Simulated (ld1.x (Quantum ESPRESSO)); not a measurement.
## americium ultrasoft: all-electron and pseudo phase curves

```json
{"Element": "Am (Z = 95)", "Generator": "ld1.x (Quantum ESPRESSO) 7.5", "Type": "ultrasoft", "Functional": "PBE", "Relativity": "scalar-relativistic", "Frozen core": "[Xe] 4f14 5d10", "Valence charge": "17", "Reference configuration": "5f6 6s2 6p6 6d1 7s2 7p0", "Partial waves": "6s (bound): rcut 1.85, rcutus 2.50 bohr; 7s (bound): rcut 1.85, rcutus 2.50 bohr; 6p (bound): rcut 2.60, rcutus 3.15 bohr; 7p (bound, empty): rcut 2.60, rcutus 3.15 bohr; 6d (bound): rcut 2.35, rcutus 2.70 bohr; 6d channel at 0.35 Ry: rcut 2.35, rcutus 2.70 bohr; 5f (bound): rcut 1.25, rcutus 1.35 bohr; 5f channel at 1.4 Ry: rcut 1.25, rcutus 1.35 bohr", "Local potential": "all-electron potential smoothed inside 1.85 bohr (lloc = -1)", "Core correction": "none", "Augmentation charge": "built from norm-conserving waves at rcut, not smoothed further"}
```

The phase is arctan(r·u′/u) with u = r·R(r), unwrapped; energies in Ry, scanned from -6 to 5 Ry. A pole is an energy at which the radial function vanishes at the test radius. The pseudo phase is shifted by a multiple of π to meet the all-electron one at the reference energy, and phase errors are pseudo minus all-electron; the curves can meet again beyond the range given. Levels narrower than the energy grid can be missing from the lists of poles.

Q: For each channel, where are the poles, and over which energies does the pseudopotential scatter like the atom?

A:

```tsv
channel	radius (bohr)	reference energy (Ry)	poles, all-electron	poles, pseudo	unbroken range about the reference energy with phases within 0.05 rad	phase error 1 Ry above the reference energy (rad)
s	3.41	-0.33	-3.96, 1.16	0.42, 3.44	not even at the reference energy	-0.333
p	3.41	-0.08	-1.79, 2.56	-1.78, 0.96	not even at the reference energy	-0.490
d	3.41	-0.15	0.41, 4.72	0.40, 4.39	-0.2 to 2.2	-0.000
f	3.41	-0.44	-0.41, 2.86	-0.42, 2.84	not even at the reference energy	-0.007
```

The ghost test of this file was not conclusive. Its overlap operator is not positive definite in a basis up to 400 Ry (lowest eigenvalue s -0.02, p -0.43), so the file is unfit for use: the generalised eigenproblem breaks down once the basis is large enough, and its test numbers describe a broken file. The potential misses its own reference levels by up to 0.5 eV.

Phases in the p channel:

```
E (Ry)  all-electron  pseudo
 -6.00         1.445   1.447
 -5.48         1.438   1.441
 -4.96         1.430   1.434
 -4.44         1.421   1.426
 -3.92         1.409   1.415
 -3.40         1.392   1.402
 -2.88         1.367   1.381
 -2.36         1.313   1.335
 -1.84        -1.445  -1.442
 -1.32        -1.778  -1.744
 -0.80        -1.866  -1.799
 -0.28        -2.014  -1.868
  0.24        -2.485  -2.047
  0.76        -3.922  -4.339
  1.28        -4.451  -4.895
  1.80        -4.607  -5.090
  2.32        -4.686  -5.414
  2.84        -4.740  -6.257
  3.36        -4.788  -7.139
  3.88        -4.845  -7.465
  4.40        -4.934  -7.604
  4.92        -5.151  -7.679
```

Time and hardware: the run behind this took 3.6 s on one thread (processor not recorded).
